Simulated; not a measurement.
A set of 12 reactions (ligand exchange), with CCSD(T)/CBS values in kJ/mol:

| reaction | ΔE |
| --- | --- |
| `F[SiH]1CN1` + HCl → `Cl[SiH]1CN1` + H–F | 34.5 |
| `C[S][MgH]` + `O[SiH3]` → `[MgH][O][SiH3]` + CH₃SH | -49.5 |
| `[OH][Al]([F])[SH]` + HCl → `[OH][Al]([F])[Cl]` + H₂S | -47.2 |
| `[OH][Al]([F])[CH2][SiH3]` + `N=CCl` → `[SiH3]/N=C/Cl` + `[CH3][Al]([OH])[F]` | -37.2 |
| `N/C(Cl)=[CH]/[AlH2]` + `O[SiH2][AlH2]` → `[AlH2][O][SiH2][AlH2]` + `C=C(N)Cl` | -133.2 |
| `S[SiH2][SiH2][GeH3]` + H–F → `F[SiH2][GeH3]` + `[SiH3]S` | -105.4 |
| `C[CH2][GeH]([F])[Cl]` + `[SiH3]N[SiH3]` → `[F][GeH]([Cl])[N]([SiH3])[SiH3]` + `CC` | -36.8 |
| `NC[SiH2]P` + `[PH2][GaH2]` → `P[PH][GaH2]` + `NC[SiH3]` | 17.1 |
| `C[N](C)[Hf]([F])([F])[F]` + CH₃SH → `C[S][Hf]([F])([F])[F]` + `CNC` | -15.5 |
| `O[SiH2][O][GeH2][OH]` + `CO[SiH2]S` → `CO[SiH2]S[SiH2]O` + `[OH][GeH2][OH]` | 40.7 |
| `[BH2][SnH]([CH3])[SiH3]` + NH₃ → `BN` + `[CH3][SnH2][SiH3]` | -151.2 |
| `BCN[SiH3]` + `[NH2][GaH2]` → `B[NH][GaH2]` + `CN[SiH3]` | -130.8 |

Program: an electronic-structure code. Geometries: PBE0-D4/def2-TZVP. ΔE: electronic, gas phase. CCSD(T)/CBS is the MP2 limit (def2-TZVPP, def2-QZVPP) plus CCSD(T) − MP2 in def2-TZVPP, frozen cores. This one scheme is used for every species. Double bonds are as drawn, so ΔE can hold a change between cis and trans. Functionals use def2-TZVPP. B3LYP here is the variant with VWN-RPA as its local correlation; programs differ in this. Elements past krypton have def2 core potentials. For Ga, Ge, Hf, Mg, Sn outer-core shells are correlated without core-valence functions, which leaves a few kJ/mol of doubt a bond. Scalar relativity is left out up to krypton. One conformer a species, not always the lowest. Close contacts that the SMILES don't draw, and that count in the energies: H···Hf 2.70 Å in `C[S][Hf]([F])([F])[F]`.

(1) Give the mean, mean absolute and largest difference (level minus CCSD(T)/CBS, kJ/mol) for: PBE-D4, r2SCAN-D4, B3LYP-D4, ωB97X-V, ωB97M-V, r2SCAN, PBE0, B3LYP, HF/def2-TZVPP, SCS-MP2/def2-TZVPP, CCSD(T)/def2-TZVPP, HF/def2-QZVPP, MP2/def2-QZVPP, HF/CBS(def2). (Estimate.)

The largest T1 diagnostic in the set is 0.016, for `C[S][Hf]([F])([F])[F]` (customary mark 0.02).

CCSD(T)/CBS is a level of theory with its own doubt, and the functionals carry their triple-zeta basis error, so these figures describe this set and don't rank the functionals.

Answers

(1) Computed: 
```csv
level,mean,mean absolute,largest
PBE-D4,2.5,8.2,18.9
r2SCAN-D4,-0.8,3.5,-9.8
B3LYP-D4,-0.9,3.7,-11.6
ωB97X-V,0.2,3.3,-9.4
ωB97M-V,-0.7,3.9,-12.3
r2SCAN,-0.9,3.9,-10.7
PBE0,2.0,5.7,12.5
B3LYP,-0.5,8.0,-21.1
HF/def2-TZVPP,-2.4,14.5,-43.6
SCS-MP2/def2-TZVPP,-2.0,5.3,-14.2
CCSD(T)/def2-TZVPP,0.3,2.8,-5.1
HF/def2-QZVPP,-2.9,15.4,-46.7
MP2/def2-QZVPP,-2.0,2.4,-4.3
HF/CBS(def2),-2.9,15.5,-47.1
```

Wall times of runs on species here (2 to 14 atoms): PBE-D4/def2-TZVPP single point (45 runs), 0.2 to 21 s each on 2 to 4 threads, plus one NVIDIA H100 GPU for 3 of the runs; B97M-V/def2-TZVPP single point (37 runs), 0.45 to 19 s each on 2 to 4 threads, plus one NVIDIA H100 GPU for 2 of the runs; CCSD(T)/def2-QZVPP single point (12 runs), 0.75 s to 4.8 min each on 2 to 4 threads, plus one NVIDIA H100 GPU for 4 of the runs; PBE0-D4/def2-TZVP vibrational analysis (36 runs), 1.2 s to 5.3 min each on 2 to 4 threads, plus one NVIDIA H100 GPU for 3 of the runs. They ran on various AMD EPYC, Arm Neoverse and Intel Xeon processors (where recorded). Some hosts and some GPUs were shared, and the program was a development build.
